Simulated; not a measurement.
C6H15O, charge +1, singlet, geometry from GFN2-xTB. Base run: the program with R2SCAN/6-31G*.

Geometry (Å):
```xyz
22

C      1.5169    -1.4197    -0.2438
C      1.4051    -0.0737     0.4841
C      2.0162     1.0398    -0.3638
C     -0.0269     0.2656     0.9379
C     -1.0541     0.3874    -0.1738
C     -2.3717     0.9832     0.2651
O     -1.3429    -1.0253    -0.6116
H      0.9988    -2.2174     0.2906
H      1.2091    -1.3527    -1.2921
H      2.5642    -1.7138    -0.2786
H      1.9929    -0.1492     1.4030
H      1.5403     1.1238    -1.3388
H      3.0702     0.8388    -0.5318
H      1.9363     1.9974     0.1423
H      0.0038     1.2181     1.4665
H     -0.3787    -0.4831     1.6511
H     -0.6477     0.9278    -1.0329
H     -2.7723     0.4434     1.1187
H     -2.2233     2.0189     0.5547
H     -3.1015     0.9672    -0.5411
H     -1.9074    -1.0467    -1.4088
H     -0.4546    -1.4651    -0.7443
```
Charge +1, spin multiplicity 1.
All else is at the program's defaults.
Base energy -312.40777 Eh.

Each row names what was changed in the base input (with any setting that the change needs).

```json
[
 {"change": "base", "ΔE vs base (eV)": "0.00", "<S^2>": "0.000"},
 {"change": "charge = 0; multiplicity = 2; reference = restricted open-shell", "ΔE vs base (eV)": "-2.62", "<S^2>": "0.750"},
 {"change": "charge = 2; multiplicity = 4", "ΔE vs base (eV)": "___", "<S^2>": "___"},
 {"change": "charge = 2; multiplicity = 2", "ΔE vs base (eV)": "14.91", "<S^2>": "0.752"},
 {"change": "charge = 1; multiplicity = 3", "ΔE vs base (eV)": "___", "<S^2>": "___"},
 {"change": "charge = 1; multiplicity = 3; reference = restricted open-shell", "ΔE vs base (eV)": "7.76", "<S^2>": "2.000"},
 {"change": "charge = 1; multiplicity = 5", "ΔE vs base (eV)": "17.28", "<S^2>": "6.008"},
 {"change": "charge = 0; multiplicity = 2", "ΔE vs base (eV)": "-2.64", "<S^2>": "0.752"},
 {"change": "charge = 3; multiplicity = 1", "ΔE vs base (eV)": "36.00", "<S^2>": "0.000"},
 {"change": "charge = 2; multiplicity = 4; reference = restricted open-shell", "ΔE vs base (eV)": "___", "<S^2>": "3.750"},
 {"change": "reference = unrestricted", "ΔE vs base (eV)": "0.00", "<S^2>": "0.000"}
]
```

### Question
Some entries are withheld; supply them.

### Answer

- charge = 2; multiplicity = 4, ΔE vs base (eV): 23.34
- charge = 2; multiplicity = 4, <S^2>: 3.756
- charge = 1; multiplicity = 3, ΔE vs base (eV): 7.71
- charge = 1; multiplicity = 3, <S^2>: 2.005
- charge = 2; multiplicity = 4; reference = restricted open-shell, ΔE vs base (eV): 23.40

All states are at the same geometry, so the differences are vertical. Another spin state of an ion may lie lower. Anions depend strongly on diffuse functions, and one that lies above the neutral species isn't bound at this level. A row whose <S^2> is well above S(S+1) is a mixture of spin states.
